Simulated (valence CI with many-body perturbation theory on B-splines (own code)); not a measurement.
Results of a calculation; reference values are marked as such.
Cm⁵⁷⁺: what the settings do

Level of theory: configuration interaction combined with many-body perturbation theory (CI+MBPT): three valence electrons over a frozen Dirac-Fock core [Kr], radial functions for each j: 6 s, 6 p, 5 d, 5 f, 1 g, with the one-electron correlation potential Σ1 (screened to all orders), the two-electron term Σ2, the three-electron term Σ3, Breit, model QED; selected single and double excitations, second order for the rest, scaled by the run's own slope (own B-spline code, finite nucleus).

No measured spectrum was set against this ion. As an estimate, large intervals hold to a few tenths of a per cent, small ones and those within an open d or f shell to about a per cent. The list stops below the first excitations out of the core. Only levels of the ground parity were solved; by the run's estimate the other parity begins above the list, which can be wrong where configurations are misplaced.

The reference run has the lowest level (4d3/2^3) J=3/2 and an ionisation energy of 3595.15 eV. Its largest variational space holds 2369 state functions.

Levels are named by their leading jj configuration (3d3/2^4 stands for four electrons in 3d with j = 3/2), which in mixed levels can hold well under half, so a name can repeat and another be missing. Letters in brackets count levels of one name in rising energy.

Changed runs:
A. scale of Σ1 1 → 0; QED terms on → off
B. correlating orbitals by l 3 3 3 3 1 → 4 4 3 0 0
C. highest l in the core sums 6 → 5
D. box radius (bohr) 2.5746 → 0.39 (bad on purpose)

Excitation energies of the reference run in cm⁻¹, and shifts in cm⁻¹:

| Level | Reference | A | B | C |
| --- | --- | --- | --- | --- |
| (4d3/2^2 4d5/2) J=5/2 [a] | 551584 | -2931 | -562 | +13 |
| (4d3/2^2 4d5/2) J=3/2 | 576266 | -2921 | -162 | +6.1 |
| (4d3/2^2 4d5/2) J=9/2 | 599571 | -2936 | -5.0 | +23 |
| (4d3/2^2 4d5/2) J=7/2 | 601415 | -2949 | -15 | +17 |
| (4d3/2^2 4d5/2) J=1/2 | 602135 | -2926 | +191 | +4.8 |
| (4d3/2^2 4d5/2) J=5/2 [b] | 711602 | -2966 | +1006 | +5.9 |
| (4d3/2 4d5/2^2) J=7/2 [a] | 1143000 | -5849 | -550 | +35 |
| (4d3/2 4d5/2^2) J=9/2 | 1168040 | -5869 | -314 | +38 |
| (4d3/2 4d5/2^2) J=3/2 [a] | 1186730 | -5856 | -49 | +31 |
| (4d3/2 4d5/2^2) J=1/2 | 1201070 | -5860 | +319 | +29 |
| (4d3/2 4d5/2^2) J=5/2 [a] | 1202020 | -5841 | +59 | +22 |
| (4d3/2 4d5/2^2) J=11/2 | 1211200 | -5872 | +174 | +43 |
| Ionisation energy (eV) | 3595.15 | -3.39 | -0.15 | +0.06 |

Run D: It gave no result. The program said: "need at least one array to concatenate".

Run times: 5 timed runs behind this (1 unconverged or failed) lasted 14 to 28 s of wall time each (median 26 s), on one thread of Arm Neoverse V2. The hosts were shared, so the times are rough.
